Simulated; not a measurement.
The numbers below are computed, except where a source is named.
Species: U26+. Configuration: [Kr] 4d10 4f14 5s2 5p4. Level of theory: non-relativistic Kohn-Sham, LDA (Slater exchange, Perdew-Wang correlation), spin-unpolarised, spherical densities, point nucleus; relativity is left out, which matters for an element this heavy (a radial shooting solver on a logarithmic mesh with Libxc functionals).

Unscreened Slater integrals over Kohn-Sham orbitals (eV).

integral,value
"F0(5p,5p)",34.339
"F2(5p,5p)",18.569
"F0(5p,5s)",34.714
"G1(5p,5s)",24.098
"F0(5p,4f)",42.271
"F2(5p,4f)",13.347
"G2(5p,4f)",3.8535
"G4(5p,4f)",3.6750
"F0(5p,4d)",41.953
"F2(5p,4d)",13.857
"G1(5p,4d)",3.8632
"G3(5p,4d)",3.9314
"F0(5s,5s)",35.109
"F0(5s,4f)",42.976
"G3(5s,4f)",3.9247
"F0(5s,4d)",42.645
"G2(5s,4d)",4.1258
"F0(4f,4f)",72.501
"F2(4f,4f)",37.801
"F4(4f,4f)",24.508
"F6(4f,4f)",17.878
"F0(4f,4d)",69.857
"F2(4f,4d)",34.783
"F4(4f,4d)",22.531
"G1(4f,4d)",37.153
"G3(4f,4d)",25.024
"G5(4f,4d)",18.199
"F0(4d,4d)",68.471
"F2(4d,4d)",35.079
"F4(4d,4d)",23.739

Derived for the open shells (J is the average intra-shell exchange parameter used in DFT+U). 5p: J = F2/5 = 3.714 eV.

Timing: the run behind this took 0.12 s on one thread (processor not recorded).
